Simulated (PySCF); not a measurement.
Isomers of C6H6FP.

All values: PBE0/pcSseg-1 (PySCF) at GFN2-xTB geometries, gas phase, one conformer each.

**Question.** Rank by dipole moment, lowest first.
A. `c1(ccc(F)pc1)C`
B. `CC1=PC=CC=C1F`
C. `CC1=PC=CC(F)=C1`
D. `Fc1cccc(p1)C`
E. `CC1=C(F)C=CP=C1`
F. `[CH2:1]=[CH:2][P:3]=[C:4]=[C:5]([F:6])[CH:7]=[CH2:8]` with C1–C2–P3–C4 180°, C4–C5–C7–C8 177°

**Answer.** C (0.55 D), E (0.77 D), B (0.95 D), F (1.97 D), D (2.92 D), A (3.16 D).

**Question.** Rank by the highest Hirshfeld charge on any atom, highest value first.
A. `Cc1ccc(F)pc1`
B. `c1(cccpc1C)F`
C. `[CH2:1]=[CH:2][P:3]=[C:4]=[C:5]([F:6])[CH:7]=[CH2:8]` with C1–C2–P3–C4 180°, C4–C5–C7–C8 177°

**Answer.** C (+0.137 e), B (+0.094 e), A (+0.076 e).

All values together:

| SMILES | μ (D) | HOMO (eV) | LUMO (eV) | lowest IAO charge (e) | highest IAO charge (e) | lowest Hirshfeld charge (e) | highest Hirshfeld charge (e) |
| --- | --- | --- | --- | --- | --- | --- | --- |
| Cc1ccc(F)pc1 | 3.16 | -7.07 | -1.67 | -0.424 (C) | +0.357 (P) | -0.114 (C) | +0.076 (P) |
| Cc1cc(F)ccp1 | 0.55 | -6.99 | -1.42 | -0.422 (C) | +0.327 (P) | -0.119 (C) | +0.096 (C) |
| Cc1pcccc1F | 0.95 | -7.26 | -1.64 | -0.418 (C) | +0.369 (P) | -0.125 (C) | +0.094 (P) |
| Cc1cpccc1F | 0.77 | -7.02 | -1.45 | -0.424 (C) | +0.358 (P) | -0.118 (C) | +0.093 (C) |
| C=CP=C=C(F)C=C | 1.97 | -6.86 | -2.16 | -0.357 (C) | +0.458 (P) | -0.117 (C) | +0.137 (P) |
| Cc1cccc(F)p1 | 2.92 | -7.16 | -1.61 | -0.421 (C) | +0.324 (P) | -0.119 (C) | +0.068 (P) |

Conformers: `[CH2:1]=[CH:2][P:3]=[C:4]=[C:5]([F:6])[CH:7]=[CH2:8]` with C1–C2–P3–C4 180°, C4–C5–C7–C8 177°.

Run times: 6 timed runs behind this (PBE0/pcSseg-1 NMR shielding; inputs of 14 atoms) took 18 to 85 s of wall time each (median 43 s), on one thread of Arm Neoverse V2 (where recorded). Some hosts were shared, so the times are rough.
